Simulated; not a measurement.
Results of a calculation; reference values are marked as such.
Species: Hs4+. Configuration: [Xe] 4f14 5d10 5f14 6s1 6p6 6d4 6f1 (not the ground configuration).

Level of theory: scalar-relativistic Kohn-Sham, r2SCAN, spin-polarised, spherical densities, finite nucleus; open shells are filled with parallel spins first (spin-orbit coupling, left out, can overturn this in heavy ions); meta-GGA in the generalised Kohn-Sham scheme; Fermi nuclear charge, rms radius 5.97 fm (estimated from 0.836 A^(1/3) + 0.57 fm) (a radial shooting solver on a logarithmic mesh with Libxc functionals).

Energy parts (eV):
total: -1157089.77
kinetic: 1486199.37
electron-nucleus: -3037818.72
Hartree: 411787.26
exchange-correlation: -17257.68

Orbitals (lengths in bohr, moments of r in powers of bohr; r(90%) holds 90 % of the orbital's charge):
\begin{tabular}{lrrrrr}
orbital & occ. & eigenvalue (eV) & <r^4> & <r^2> & r(90%) \\ \hline
1s up & 1 & -174356.1 & 7.846e-08 & 0.0001598 & 0.0199 \\
1s down & 1 & -174356.0 & 7.846e-08 & 0.0001598 & 0.0199 \\
2s up & 1 & -34950.05 & 9.791e-06 & 0.002333 & 0.0696 \\
2s down & 1 & -34949.73 & 9.791e-06 & 0.002333 & 0.0696 \\
2p up & 3 & -26937.46 & 0.00001108 & 0.002341 & 0.0717 \\
2p down & 3 & -26937.17 & 0.00001108 & 0.002341 & 0.0717 \\
3s up & 1 & -9323.550 & 0.0003462 & 0.01509 & 0.169 \\
3s down & 1 & -9323.426 & 0.0003462 & 0.01509 & 0.169 \\
3p up & 3 & -7168.295 & 0.0004874 & 0.01763 & 0.185 \\
3p down & 3 & -7168.164 & 0.0004874 & 0.01763 & 0.185 \\
3d up & 5 & -5751.756 & 0.0003899 & 0.01499 & 0.175 \\
3d down & 5 & -5751.523 & 0.0003899 & 0.01499 & 0.175 \\
4s up & 1 & -2650.202 & 0.006514 & 0.06764 & 0.350 \\
4s down & 1 & -2649.864 & 0.006514 & 0.06764 & 0.350 \\
4p up & 3 & -1950.196 & 0.01014 & 0.08376 & 0.391 \\
4p down & 3 & -1949.899 & 0.01014 & 0.08375 & 0.391 \\
4d up & 5 & -1408.125 & 0.01239 & 0.09044 & 0.413 \\
4d down & 5 & -1407.760 & 0.01239 & 0.09042 & 0.413 \\
4f up & 7 & -890.1592 & 0.01165 & 0.08291 & 0.408 \\
4f down & 7 & -889.7987 & 0.01165 & 0.08289 & 0.408 \\
5s up & 1 & -698.2952 & 0.09912 & 0.2673 & 0.687 \\
5s down & 1 & -697.4799 & 0.09914 & 0.2674 & 0.688 \\
5p up & 3 & -469.8419 & 0.1753 & 0.3526 & 0.794 \\
5p down & 3 & -469.1420 & 0.1748 & 0.3524 & 0.793 \\
5d up & 5 & -275.8917 & 0.3112 & 0.4592 & 0.919 \\
5d down & 5 & -275.0802 & 0.3076 & 0.4573 & 0.916 \\
6s up & 1 & -159.2044 & 1.904 & 1.164 & 1.44 \\
6s down & 0 & -156.0311 & 1.837 & 1.145 & 1.43 \\
6p up & 3 & -99.8305 & 4.472 & 1.770 & 1.79 \\
5f up & 7 & -97.0099 & 0.9393 & 0.7373 & 1.21 \\
5f down & 7 & -95.5449 & 0.8839 & 0.7202 & 1.19 \\
6p down & 3 & -95.4361 & 4.295 & 1.734 & 1.77 \\
6d up & 4 & -51.4769 & 14.91 & 3.154 & 2.43 \\
7s up & 0 & -47.0327 & 40.88 & 5.420 & 3.11 \\
6d down & 0 & -46.3247 & 15.08 & 3.146 & 2.43 \\
7s down & 0 & -42.0485 & 44.24 & 5.607 & 3.17 \\
7p up & 0 & -32.6093 & 108.0 & 8.826 & 3.97 \\
7d up & 0 & -20.8055 & 368.3 & 16.39 & 5.39 \\
6f up & 1 & -20.2609 & 180.1 & 10.82 & 4.57 \\
7f up & 0 & -11.4407 & 2217 & 39.66 & 8.45 \\
\end{tabular}

The highest occupied level is 6f up at -20.261 eV. The configuration is held as typed, so some empty levels lie below it. Spin moment in Bohr magnetons: 6. The spin density at the nucleus is 9193 e/bohr^3 (1s 37, 2s -4, 3s 19, 4s 27, 5s 22, 6s 9093). The electron density at the nucleus is 2.818e+07 e/bohr^3 (large components only). The density falls to 0.001 e/bohr^3 at r = 4.08 bohr.

Cost: the calculation behind this took 0.33 s of wall time on one thread of Arm Neoverse V2. The host was shared with other jobs, which can slow a run.
